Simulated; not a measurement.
Reactions of `C[BH][AlH2]`.

Isolated molecules relaxed with PBE0-D4/def2-TZVP; ΔE leaves out vibrations. CCSD(T)/CBS is the MP2 limit (def2-TZVPP, def2-QZVPP) plus CCSD(T) − MP2 in def2-TZVPP, frozen cores. This one scheme is used for every species, atoms too. No spin–orbit coupling; open shells (•) take unrestricted orbitals. Spin–orbit coupling would lower the free atoms: a little for Al, B, C. def2 core potentials past Kr. Bonds to Te are less sure, by a few kJ/mol each and by 10 to 20 or more in all where they break to atoms, as the def2 sets lack core-valence functions. Each species was taken in one conformer, which may not be the lowest.

Order these by ΔE at CCSD(T)/CBS, lowest first. (Estimate.)
A. `C[BH][AlH2]` + H₂ → `[BH2][AlH2]` + CH₄
B. `C[BH][AlH2]` + H₂Te → `CB[TeH]` + `[AlH3]`
C. `C[BH][AlH2]` + `N=C=CO` → `N=C=C[O][AlH2]` + `BC`
D. `C[BH][AlH2]` → Al• + B• + C• + 6 H•
E. `C[BH][AlH2]` + H–F → `CF` + `[BH2][AlH2]`
F. `C[BH][AlH2]` + PH₃ → `CBP` + `[AlH3]`
G. `C[BH][AlH2]` + `NBN` → `CBNBN` + `[AlH3]`
H. `C[BH][AlH2]` + `CCO` → `CBOCC` + `[AlH3]`

H (-1.95 eV), C (-1.85 eV), G (-1.67 eV), B (-1.19 eV), F (-0.65 eV), A (-0.24 eV), E (+1.05 eV), D (+29.50 eV).

Largest T1 diagnostic: 0.018, for Al•.

Wall-clock times of runs on species here (2 to 14 atoms): PBE0-D4/def2-TZVPP single point (18 runs), 0.05 to 4.7 s each; PBE0-D4/def2-TZVP vibrational analysis (18 runs), 0.15 s to 5 min each. They ran on 2 to 4 threads of various AMD EPYC, Arm Neoverse and Intel Xeon processors (where recorded). Some hosts were shared with other jobs. The program was a development build.
